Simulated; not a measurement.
C6H7, doublet, geometry from GFN2-xTB; CAM-B3LYP/STO-3G.

Starting point, a job that works:

Input for the program:
Input:
```yaml
crystal:
  periodic: [false, false, false]
  atoms:
    - {symbol: C, position_ang: [-0.01813797, -1.39878154, -0.19521506]}
    - {symbol: C, position_ang: [1.18598868, -0.88585190, -0.22379431]}
    - {symbol: C, position_ang: [1.29500822, 0.58193667, -0.19074864]}
    - {symbol: C, position_ang: [0.23653616, 1.32016165, 0.12562183]}
    - {symbol: C, position_ang: [-1.06969291, 0.70173312, 0.53224046]}
    - {symbol: C, position_ang: [-1.29073376, -0.67188561, -0.14280019]}
    - {symbol: H, position_ang: [2.09280140, -1.46457223, -0.29379106]}
    - {symbol: H, position_ang: [2.24820824, 1.01715164, -0.45123023]}
    - {symbol: H, position_ang: [0.29729860, 2.39877404, 0.16236090]}
    - {symbol: H, position_ang: [-1.90332260, 1.36213403, 0.28584194]}
    - {symbol: H, position_ang: [-1.06060451, 0.57437613, 1.62147787]}
    - {symbol: H, position_ang: [-1.65828887, -0.54390825, -1.16801336]}
    - {symbol: H, position_ang: [-2.04990288, -1.22782979, 0.41152943]}
basis:
  gaussian:
    orbitals: STO-3G
hamiltonian:
  xc: cam_b3lyp
magnetization: {spin_polarized: true, initial_magnetization: 1}
```

It converges to -229.74228 Eh.

Edit:
Input:
```diff
 hamiltonian:
-  xc: cam_b3lyp
+  xc: cam_b3llyp
 magnetization: {spin_polarized: true, initial_magnetization: 1}
```

Problem. Predict the outcome of the edited job.

Solution. The functional is misspelt as cam_b3llyp. The program stops before any SCF cycle: `Error: YAML parse error: error: line 21 column 7: hamiltonian.xc: unknown variant 'cam_b3llyp', expected one of 'lda', 'lda-pw', 'pw92', 'pbe', 'pbesol', 'rpbe', 'revpbe', 'blyp', 'pbe0', 'revpbe0', 'b3lyp', 'b3lyp5', 'hse06', 'wpbeh', 'hiss', 'lc_wpbe', 'cam_`.

Edit:
```diff
 magnetization: {spin_polarized: true, initial_magnetization: 1}
+accuracy: tight
```

Problem. What happens when this is run?

Solution. accuracy has a value that isn't offered. The program stops before any SCF cycle: `Error: YAML parse error: error: line 23 column 1: unknown variant 'tight', expected one of low, medium, high`.

Edit:
```diff
 magnetization: {spin_polarized: true, initial_magnetization: 1}
+kpoints:
+  mp_grid: {grid: [1, 1, 1]}
```

Problem. Predict the outcome of the edited job.

Solution. A plane-wave key was typed in a Gaussian-basis run. The program stops before any SCF cycle: `Error: invalid value for 'basis.gaussian': such a run doesn't read kpoints; remove what it names`.

Edit:
```diff
-    - {symbol: H, position_ang: [-1.90332260, 1.36213403, 0.28584194]}
+    - {symbol: H, position_ang: [-1.31978182, 0.89985339, 0.45832090]}
```

Problem. What does the program do after this edit?

Solution. Two atoms were placed far too close. The run ends without an error, but with the wrong result: -226.72517 Eh against -229.74228 Eh for the correct input (3.02 Eh).
